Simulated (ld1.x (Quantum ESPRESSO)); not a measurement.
**Pseudopotential generation for hydrogen (H): RRKJ, revPBE, non-relativistic.**

ld1.x (Quantum ESPRESSO) 7.5 was run on this input:

```
&input
   title='H', zed=1., rel=0, dft='REVPBE', iswitch=3,
   config='1s1 2p-2',
   nld=2, rlderiv=0.95, eminld=-2.0, emaxld=5.0, deld=0.02
 /
 &inputp
   pseudotype=2, tm=.false., rho0=0.01, lloc=0,
   nlcc=.false.,
   file_pseudopw='H.UPF', file_wfcaegen='ae.wfc', file_wfcncgen='nc.wfc', file_beta='beta', file_chi='chi'
 /
2
2P  2  1  -2.00  -0.05  0.85  0.85  0.0
1S  1  0   1.00   0.00  0.80  0.80  0.0
 &test
   configts(1)='1s1'
 /
```

Command:

```bash
ld1.x < H.in > H.out
```

Output (shortened: banner, matrices, multipoles, cross overlaps and the repeated all-electron block are left out):

```
Program LD1 v.7.5
     --------------------------- All-electron run ----------------------------

     H

     atomic number is  1.00
     dft =REVPBE   lsd =0 sic =0 latt =0  beta=0.20 tr2=1.0E-14
     Exchange-correlation= REVPBE
                           (   1   4   4   4   0   0   0)
     mesh = 929 r(mesh) =  99.48432 a.u. xmin = -7.00 dx = 0.01250
     1 Ry =  13.60569312 eV

     n l     nl                  e(Ry)          e(Ha)          e(eV)
     1 0     1S 1( 1.00)        -0.4810        -0.2405        -6.5437

     final scf error:  5.1E-15 reached in  37 iterations

     Etot =      -0.929564 Ry,      -0.464782 Ha,     -12.647356 eV

     Ekin =       0.906105 Ry,       0.453052 Ha,      12.328183 eV
     Encl =      -1.901468 Ry,      -0.950734 Ha,     -25.870790 eV
     Eh   =       0.583535 Ry,       0.291767 Ha,       7.939398 eV
     Exc  =      -0.517735 Ry,      -0.258868 Ha,      -7.044147 eV

     normalization and overlap integrals

     s(1S/1S) =  1.000000  <r> =   1.6261  <r2> =    3.6276  r(max) =   1.0253

     ------------------------ End of All-electron run ------------------------

     --------------------- Generating NC pseudopotential ---------------------

      Generating local pot.: lloc=0, matching radius rcloc =   0.8000

      Wfc   2P  rcut= 0.839  Estimated cut-off energy=      236.82 Ry
      This function has    0 nodes for 0 < r <    0.839

     ------------------- End of pseudopotential generation -------------------

     Computing logarithmic derivative in   0.94532
     Computing logarithmic derivative in   0.94532
     Computing the partial wave expansion
       no projector for channel:   0
     R is outside the sphere for l=    1 j= 0.00

     ---------------------- Testing the pseudopotential ----------------------

     H

     atomic number is  1.00   valence charge is  1.00
     dft =REVPBE   lsd =0 sic =0 latt =0  beta=0.20 tr2=1.0E-14
     mesh = 929 r(mesh) =  99.48432 xmin = -7.00 dx = 0.01250

     n l     nl             e AE (Ry)        e PS (Ry)    De AE-PS (Ry)
     1 0     1S   1( 1.00)       -0.48095       -0.48095        0.00000

     eps = 2.0E-15  iter = 20

     Etot =      -0.929564 Ry,      -0.464782 Ha,     -12.647356 eV
     Etotps =    -0.929400 Ry,      -0.464700 Ha,     -12.645137 eV

     Ekin =       0.896431 Ry,       0.448215 Ha,      12.196565 eV
     Encl =      -1.891830 Ry,      -0.945915 Ha,     -25.739659 eV
     Ehrt =       0.583365 Ry,       0.291682 Ha,       7.937081 eV
     Ecxc =      -0.517366 Ry,      -0.258683 Ha,      -7.039124 eV

     ---------------------- End of pseudopotential test ----------------------
```

Generation and configuration tests took about 0.33 s on one core of a shared server CPU.

Transferability test of the new file with ld1.x, input:

```
&input
   title='H', zed=1., rel=0, dft='REVPBE', iswitch=2,
   config='1s1 2p-2'
 /
 &test
   file_pseudo='H.UPF', nconf=2,
   configts(1)='1s1',
   configts(2)='1s0.5'
 /
```

```bash
ld1.x < H.test.in > H.test.out
```

Pseudopotential blocks of its output, shortened (energy terms left out):

```
     ---------------------- Testing the pseudopotential ----------------------

     n l     nl             e AE (Ry)        e PS (Ry)    De AE-PS (Ry)
     1 0     1S   1( 1.00)       -0.48095       -0.48095        0.00000

     eps = 3.2E-15  iter = 12

     Etot =      -0.929564 Ry,      -0.464782 Ha,     -12.647356 eV
     Etotps =    -0.929400 Ry,      -0.464700 Ha,     -12.645137 eV

     ---------------------- End of pseudopotential test ----------------------

          ---------------------- Testing the pseudopotential ----------------------

     n l     nl             e AE (Ry)        e PS (Ry)    De AE-PS (Ry)
     1 0     1S   1( 0.50)       -0.94167       -0.94158       -0.00008

     eps = 9.4E-15  iter = 10

     Etot =      -0.576391 Ry,      -0.288196 Ha,      -7.842205 eV
     Etotps =    -0.576242 Ry,      -0.288121 Ha,      -7.840169 eV
     dEtot_ae =       0.353172 Ry
     dEtot_ps =       0.353159 Ry,   Delta E=       0.000013 Ry

     ---------------------- End of pseudopotential test ----------------------
```
